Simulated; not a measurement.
A structure relaxed at PBE-D4/def2-SVP, charge 0, singlet:

| atom | x (Å) | y (Å) | z (Å) |
| --- | --- | --- | --- |
| Pd1 | 0.026 | -0.093 | 0.202 |
| C2 | -0.076 | -0.630 | 2.169 |
| H3 | 0.905 | -0.515 | 2.678 |
| H4 | -0.404 | -1.682 | 2.305 |
| H5 | -0.810 | 0.029 | 2.685 |
| P6 | 1.498 | 1.640 | 0.469 |
| C7 | 2.218 | 2.163 | 2.081 |
| C8 | 2.934 | 1.365 | -0.642 |
| C9 | 0.721 | 3.150 | -0.234 |
| H10 | 2.880 | 3.045 | 1.965 |
| H11 | 2.799 | 1.324 | 2.512 |
| H12 | 1.399 | 2.408 | 2.785 |
| H13 | 3.550 | 0.526 | -0.264 |
| H14 | 2.482 | 1.072 | -1.611 |
| H15 | 3.562 | 2.272 | -0.756 |
| H16 | 0.305 | 2.814 | -1.205 |
| H17 | -0.108 | 3.486 | 0.417 |
| H18 | 1.449 | 3.974 | -0.375 |
| F19 | 0.108 | 0.494 | -1.799 |
| P20 | -1.469 | -1.626 | -0.609 |
| C21 | -2.833 | -0.703 | -1.424 |
| C22 | -0.687 | -2.521 | -2.009 |
| C23 | -2.296 | -2.924 | 0.402 |
| H24 | -3.477 | -1.360 | -2.044 |
| H25 | -2.322 | 0.053 | -2.052 |
| H26 | -3.446 | -0.184 | -0.663 |
| H27 | -0.200 | -1.722 | -2.604 |
| H28 | 0.090 | -3.211 | -1.629 |
| H29 | -1.424 | -3.081 | -2.619 |
| H30 | -1.527 | -3.590 | 0.842 |
| H31 | -2.850 | -2.444 | 1.233 |
| H32 | -2.998 | -3.529 | -0.207 |

**Question.** Give its formula, name or SMILES.

**Answer.** trans-PdMe(PMe3)2F (C₇H₂₁FP₂Pd).

**Question.** Summarise the bond lengths by kind (pairs closer than 1.2 times the sum of covalent radii, bridged metal pairs left out).

**Answer.** 6 × C–P 1.84 Å; 2 × P–Pd 2.29 Å; 1 × C–Pd 2.04 Å; 1 × F–Pd 2.09 Å; 21 × C–H 1.11 Å. The metal has 4 neighbours: C 2.04 Å, P 2.29 Å, F 2.09 Å, P 2.29 Å.

In the def2 sets Pd takes a core potential; there is no spin–orbit coupling.

Timing: the PBE-D4/def2-SVP relaxation behind this (32 atoms in its input) needed 21 s on 6 threads of Intel Xeon at 2.7 GHz. The command was `dft run in.yaml --threads 6 --pin off --events-out ev --progress --plain --max-ram 7833MiB`. The host was shared, and the program was a development build.
